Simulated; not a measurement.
Program: an electronic-structure code.

Input file:

```yaml
crystal:
  periodic: [false, false, false]
  atoms:
    - { symbol: C, position_ang: [-0.76888, 1.064821, -1.008447] }
    - { symbol: S, position_ang: [-0.672141, -0.756348, -0.97524] }
    - { symbol: Sn, position_ang: [0.751, -1.103671, 0.95268] }
    - { symbol: H, position_ang: [-1.39507, 1.327323, -1.862459] }
    - { symbol: H, position_ang: [0.212829, 1.521148, -1.147946] }
    - { symbol: H, position_ang: [-1.233731, 1.463461, -0.104886] }
    - { symbol: H, position_ang: [2.251381, -0.329652, 0.694154] }
    - { symbol: H, position_ang: [0.941546, -2.788229, 1.09609] }
    - { symbol: H, position_ang: [0.001466, -0.445053, 2.338855] }
magnetization:
  spin_polarized: true
basis:
  gaussian: { orbitals: def2-SVP }
hamiltonian:
  xc: { name: BHLYP }
neb:
  order_check: false
  images: 7
  f_tol: 0.05
  max_iterations: 8
  final_atoms:
    - { symbol: C, position_ang: [-0.29883522, 0.64755719, -0.39881722] }
    - { symbol: S, position_ang: [-1.18480057, -0.34031991, -1.63279407] }
    - { symbol: Sn, position_ang: [0.75923251, -0.65163019, 0.9883889] }
    - { symbol: H, position_ang: [-1.73580364, 0.66734619, -2.32917895] }
    - { symbol: H, position_ang: [0.43505246, 1.29952363, -0.87512373] }
    - { symbol: H, position_ang: [-0.99152758, 1.26113889, 0.17931376] }
    - { symbol: H, position_ang: [2.4202758, -0.26115762, 0.94933604] }
    - { symbol: H, position_ang: [0.53238348, -2.2792179, 0.53985525] }
    - { symbol: H, position_ang: [0.15242275, -0.38944027, 2.56182102] }
  initial_path:
    images:
      - { positions_ang: [[-0.76888, 1.064821, -1.008447], [-0.672141, -0.756348, -0.97524], [0.751, -1.103671, 0.95268], [-1.39507, 1.327323, -1.862459], [0.212829, 1.521148, -1.147946], [-1.233731, 1.463461, -0.104886], [2.251381, -0.329652, 0.694154], [0.941546, -2.788229, 1.09609], [0.001466, -0.445053, 2.338855]] }
      - { positions_ang: [[-0.73144432, 1.1011346, -0.96078999], [-0.6953548, -0.70242605, -1.00153453], [0.71740583, -1.08333227, 0.91734758], [-1.42011017, 1.13809194, -1.91543271], [0.25755349, 1.53826549, -1.09000287], [-1.19434877, 1.48240514, -0.0361569], [2.24851157, -0.31570854, 0.67035343], [0.9275293, -2.77727272, 1.06529082], [-0.02134212, -0.42735759, 2.33372618]] }
      - { positions_ang: [[-0.69400865, 1.13744819, -0.91313297], [-0.7185686, -0.64850409, -1.02782907], [0.68381166, -1.06299354, 0.88201516], [-1.44515035, 0.94886088, -1.96840642], [0.30227797, 1.55538298, -1.03205975], [-1.15496654, 1.50134929, 0.0325722], [2.24564213, -0.30176509, 0.64655285], [0.9135126, -2.76631644, 1.03449163], [-0.04415023, -0.40966218, 2.32859736]] }
      - { positions_ang: [[-0.65657297, 1.17376179, -0.86547596], [-0.74178241, -0.59458214, -1.0541236], [0.65021749, -1.04265482, 0.84668274], [-1.47019052, 0.75962982, -2.02138013], [0.34700246, 1.57250046, -0.97411662], [-1.1155843, 1.52029343, 0.1013013], [2.2427727, -0.28782163, 0.62275228], [0.89949591, -2.75536015, 1.00369245], [-0.06695835, -0.39196676, 2.32346854]] }
      - { positions_ang: [[-0.6191373, 1.21007538, -0.81781895], [-0.76499621, -0.54066018, -1.08041813], [0.61662332, -1.02231609, 0.81135032], [-1.49523069, 0.57039877, -2.07435384], [0.39172695, 1.58961795, -0.91617349], [-1.07620207, 1.53923757, 0.17003041], [2.23990326, -0.27387818, 0.5989517], [0.88547921, -2.74440387, 0.97289327], [-0.08976647, -0.37427135, 2.31833972]] }
      - { positions_ang: [[-0.53906178, 1.06944583, -0.71306852], [-0.8699473, -0.49057512, -1.21851212], [0.65227562, -0.92964461, 0.85560997], [-1.55537393, 0.59463562, -2.13806012], [0.40255832, 1.51709437, -0.90591105], [-1.05503345, 1.4697129, 0.17235124], [2.2849964, -0.27069804, 0.68654779], [0.79720528, -2.62810738, 0.86463377], [-0.02921916, -0.37806358, 2.37921004]] }
      - { positions_ang: [[-0.45898626, 0.92881628, -0.60831808], [-0.97489839, -0.44049005, -1.3566061], [0.68792792, -0.83697314, 0.89986961], [-1.61551716, 0.61887248, -2.2017664], [0.4133897, 1.44457079, -0.89564861], [-1.03386483, 1.40018823, 0.17467208], [2.33008953, -0.2675179, 0.77414387], [0.70893135, -2.51181089, 0.75637426], [0.03132814, -0.38185581, 2.44008037]] }
      - { positions_ang: [[-0.37891074, 0.78818673, -0.50356765], [-1.07984948, -0.39040498, -1.49470008], [0.72358022, -0.74430166, 0.94412925], [-1.6756604, 0.64310934, -2.26547267], [0.42422108, 1.37204721, -0.88538617], [-1.0126962, 1.33066356, 0.17699292], [2.37518267, -0.26433776, 0.86173996], [0.62065741, -2.3955144, 0.64811476], [0.09187545, -0.38564804, 2.5009507]] }
      - { positions_ang: [[-0.29883522, 0.64755719, -0.39881722], [-1.18480057, -0.34031991, -1.63279407], [0.75923251, -0.65163019, 0.9883889], [-1.73580364, 0.66734619, -2.32917895], [0.43505246, 1.29952363, -0.87512373], [-0.99152758, 1.26113889, 0.17931376], [2.4202758, -0.26115762, 0.94933604], [0.53238348, -2.2792179, 0.53985525], [0.15242275, -0.38944027, 2.56182102]] }
  spring: -5.0
```

Launched with:

```bash
$ dft run input.yaml --threads 2 --pin off --max-ram 3072MiB --backend cpu --events-out ev --progress --plain --runs-dir out
```

Question: What happens when this is run?

Answer: The program refused the input.

```
Error: invalid value for `neb.spring`: must be finite and > 0; got -5 eV/Å²
```

Cost: the BHLYP/def2-SVP path search behind this (9 atoms in its input) lasted 0.02 s of wall time on 2 threads of Arm Neoverse V2. The host was shared, and the program was a development build.
